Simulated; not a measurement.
Reactions of C5H14N2 (`CN(C)CCCN`).

Gas-phase electronic energies from the program, PBE0-D4/def2-TZVP geometries. CCSD(T)/CBS is the MP2 limit (def2-TZVPP, def2-QZVPP) plus CCSD(T) − MP2 in def2-TZVPP, frozen cores. This one scheme is used for every species, atoms too. For atomizations the MP2-based limit and the directly extrapolated one differ by several kJ/mol either way, and by 10 to 25 for some Ge, Se and Sn compounds, so smaller differences from it don't rank the levels. DFT in def2-TZVPP. Open shells (•) are unrestricted, without spin–orbit coupling. Spin–orbit coupling would lower the free atoms: a little for C. One conformer a species, not always the lowest.

| reaction | B2PLYP (kJ/mol) | CCSD(T)/CBS(def2) (kJ/mol) |
| --- | --- | --- |
| `CN(C)CCCN` + H–F → `NCCCF` + `CNC` | 18 | 36 |
| `CN(C)CCCN` + NH₃ → `NCCN` + `CN(C)C` | 33 | 41 |
| `CN(C)CCCN` + H₂O → `CN(C)CO` + `CCN` | 17 | 32 |
| `CN(C)CCCN` → 5 C• + 14 H• + 2 N• | 7946 | 8019 |
| `CN(C)CCCN` + H₂ → `CCN(C)C` + CH₃NH₂ | -60 | -50 |
| `CN(C)CCCN` + CH₃NH₂ → `CNCCN` + `CN(C)C` | 16 | 22 |
| `CN(C)CCCN` + H–F → `CN(C)CF` + `CCN` | -2 | 19 |
| `CN(C)CCCN` + H₂S → `NCS` + `CCN(C)C` | 13 | 18 |
| `CN(C)CCCN` + `[SiH3]CS` → `NCC([SiH3])S` + `CCN(C)C` | -6 | -9 |

Largest T1 diagnostic: 0.011, for `NCC([SiH3])S`.

Wall times of runs on species here: PBE0-D4/def2-TZVP vibrational analysis (18 runs), 0.15 s to 4.2 min each. They ran on 2 to 4 threads of various AMD EPYC, Arm Neoverse and Intel Xeon processors (where recorded), plus one NVIDIA H100 GPU for one of the runs. Some shared hosts and GPUs; development build.
